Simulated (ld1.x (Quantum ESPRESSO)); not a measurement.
# Building the TM potential for Lr (Z = 103) (PBE, fully relativistic).

Lr, norm-conserving Troullier–Martins (Kleinman–Bylander form), made with ld1.x (Quantum ESPRESSO) 7.5 (PBE, fully relativistic). Core [Xe] 4f14 5d10 5f14, reference 6s2 6p6 6d1 7s2 7p0. Waves: 6p (bound): rc 2.10 bohr; 6d (bound): rc 2.25 bohr; 6f channel at 5.53 Ry: rc 1.75 bohr; 6s (bound): rc 1.65 bohr. Local part: the s channel. Core correction: Bessel-smoothed model core, default radius (core density twice the valence density).

Open shells are filled in proportion to 2j + 1 (rel_dist='average').

Occupied shells without a wave of their own: 7s. They enter only through the test configuration that unscreens the potential, and ld1.x also counts them in the model core charge.

All-electron outer shells of the reference configuration (PBE, scalar-relativistic, ld1.x):

```json
{"shell": "5d", "level (eV)": "-157.98", "outermost node (bohr)": "0.36", "outermost maximum (bohr)": "0.64"}
{"shell": "6s", "level (eV)": "-71.00", "outermost node (bohr)": "0.62", "outermost maximum (bohr)": "1.07"}
{"shell": "6p", "level (eV)": "-29.77", "outermost node (bohr)": "0.72", "outermost maximum (bohr)": "1.32"}
{"shell": "5f", "level (eV)": "-11.69", "outermost node (bohr)": "0.35", "outermost maximum (bohr)": "0.76"}
{"shell": "7s", "level (eV)": "-5.19", "outermost node (bohr)": "1.40", "outermost maximum (bohr)": "2.90"}
{"shell": "6d", "level (eV)": "-1.30", "outermost node (bohr)": "0.86", "outermost maximum (bohr)": "2.12"}
{"shell": "7p", "level (eV)": "-1.11", "outermost node (bohr)": "1.86", "outermost maximum (bohr)": "4.55"}
```

What the tests gave:

```json
{
 "Cutoffs needed": "60 Ry and 100 Ry (the cutoffs (Ry, on a coarse ladder) from which the occupation-weighted sum of valence levels, in a spherical-Bessel basis at the reference potential, stays within 10 and 1 mRy of its value at 400 Ry)",
 "Ghost test": "ghost state, extra bound levels that the all-electron valence spectrum of the same l lacks: p1/2 at -204.2 eV; a true bound ghost makes a file unfit for plane-wave use (spherical-Bessel basis up to 400 Ry, 20 bohr box)",
 "Largest excitation error": "-3640 meV (all-electron minus pseudo) for 6s2 6p6 6d0 7s0 7p0, out of 7 test configurations"
}
```

Note: ghost state, extra bound levels that the all-electron valence spectrum of the same l lacks: p1/2 at -204.2 eV. A true bound ghost makes a file unfit for plane-wave use. The potential misses its own reference levels by up to 0.6 eV. ld1.x takes every shell without a wave as core, so the model core holds the 7s electrons as well and exchange and correlation see them twice. This cancels in the reference configuration, but the file is broken for other ones, and its errors say nothing about a proper core correction.

Generation and tests took about 3.5 s on one core of a shared server CPU.
